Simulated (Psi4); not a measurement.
F₂Si, charge +1, doublet, at a GFN2-xTB geometry (a state made from the parent by changing its charge; the spin is typed, not shown lowest).

The Psi4 input:
```
memory 2 GB

molecule {
1 2
  F    -1.31551725   -0.40462820    0.01044998
  Si   -0.01740213    0.44992730    0.03735713
  F     1.34258723   -0.29525872   -0.06856107
}

set basis 6-31g
set reference uks

energy('cam-b3lyp')
print_variables()
```

### Question
What is the computed nuclear repulsion energy (CAM-B3LYP/6-31G in Psi4 1.11)?

### Answer
101.8964 Eh

### Question
Estimate the <S^2> that CAM-B3LYP/6-31G returns for this input.

### Answer
0.753

### Question
What is the computed total energy (CAM-B3LYP/6-31G)?

### Answer
-977.373138 Ry

These values belong to the state on which the SCF converged, which isn't shown to be the lowest.
